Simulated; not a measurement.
Values are calculated unless marked as measured or tabulated.
All-electron atom: Sc in [Ar] 3d1 4s2.

Code: a radial shooting solver on a logarithmic mesh with Libxc functionals. Model: Dirac Kohn-Sham, BLYP, spin-unpolarised, spherical densities, point nucleus; open shells fill j = l - 1/2 first.

Energy parts (hartree):
| part | energy |
|---|---|
| total | -764.31728 |
| kinetic | 771.08878 |
| electron-nucleus | -1816.42338 |
| Hartree | 320.16639 |
| exchange-correlation | -39.14907 |

Orbitals (lengths in bohr, moments of r in powers of bohr; r(max) is where P^2 peaks):
orbital,occ.,eigenvalue (hartree),<1/r>,r(max),<r^4>,small-component weight
1s1/2,2,-161.6375,20.77,0.04780,0.0001326,5.65e-03
2s1/2,2,-17.42291,4.305,0.2837,0.03455,9.64e-04
2p1/2,2,-14.38149,4.236,0.2307,0.02783,9.44e-04
2p3/2,4,-14.21067,4.187,0.2328,0.02865,9.35e-04
3s1/2,2,-2.01062,1.308,0.9254,2.908,1.94e-04
3p1/2,2,-1.23888,1.181,0.9621,4.550,1.64e-04
3p3/2,4,-1.22001,1.171,0.9685,4.681,1.63e-04
3d3/2,1,-0.11460,0.7610,1.094,70.55,7.68e-05
3d5/2,0,-0.11348,0.7585,1.097,71.73,7.64e-05
4s1/2,2,-0.14833,0.3515,3.067,424.5,2.03e-05

The highest occupied level is 3d3/2 at -3.118 eV. Summed over all electrons, <r^2> = 49.96 bohr^2, which gives a Langevin (diamagnetic) susceptibility term of -39.6 x 10^-6 cm^3/mol.

Cost: the calculation behind this took 0.13 s on one thread (processor not recorded).
